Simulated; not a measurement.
Start from `C[N](C)[GeH3]` and change one atom or group to get `C[N](C)[Cd][SH]`.

PBE0-D4/def2-TZVP geometries, multiplicity 1. Each molecule was computed in one conformer, which needn't be the lowest.

Elements past krypton have def2 core potentials. Scalar relativity is left out up to krypton.

```json
{"property": "LUMO energy (B3LYP/def2-TZVPP) / eV", "`C[N](C)[GeH3]`": "0.34"}
{"property": "HOMO–LUMO gap (PBE/def2-TZVPP) / eV", "`C[N](C)[GeH3]`": "4.71"}
{"property": "LUMO energy (PBE0/def2-TZVPP) / eV", "`C[N](C)[GeH3]`": "0.61"}
{"property": "HOMO energy (PBE0/def2-TZVPP) / eV", "`C[N](C)[GeH3]`": "-6.24"}
{"property": "HOMO energy (ωB97M-V/def2-TZVPP) / eV", "`C[N](C)[GeH3]`": "-8.53"}
{"property": "HOMO–LUMO gap (B3LYP/def2-TZVPP) / eV", "`C[N](C)[GeH3]`": "6.38"}
```

Problem. Give the same properties after the change, and the shifts. (Best estimate.)

Solution. The calculation gave: 
```csv
property,`C[N](C)[Cd][SH]`,shift
LUMO energy (B3LYP/def2-TZVPP) / eV,-1.25,-1.59
HOMO–LUMO gap (PBE/def2-TZVPP) / eV,2.81,-1.90
LUMO energy (PBE0/def2-TZVPP) / eV,-0.96,-1.57
HOMO energy (PBE0/def2-TZVPP) / eV,-5.79,0.45
HOMO energy (ωB97M-V/def2-TZVPP) / eV,-8.06,0.47
HOMO–LUMO gap (B3LYP/def2-TZVPP) / eV,4.37,-2.01
```

With PBE0 the HOMO rises by 0.45 eV and the LUMO falls by 1.57 eV, so the gap narrows by about 2.02 eV. PBE moves the HOMO by 0.32 eV and ωB97M-V by 0.47 eV.

B3LYP here is the variant with VWN-RPA as its local correlation; programs differ in this.

Positive LUMOs are unbound, so they and the gaps depend on the basis.

Wall-clock times of runs on species here (12 to 13 atoms): PBE0-D4/def2-TZVPP single point (2 runs), 3.3 to 3.6 s each on 2 to 4 threads, plus one NVIDIA H100 GPU for one of the runs; PBE0-D4/def2-TZVP vibrational analysis, 3.4 min on 4 threads. They ran on AMD EPYC 7R13 or Arm Neoverse V1. The hosts and some GPUs were shared, and the program was a development build.
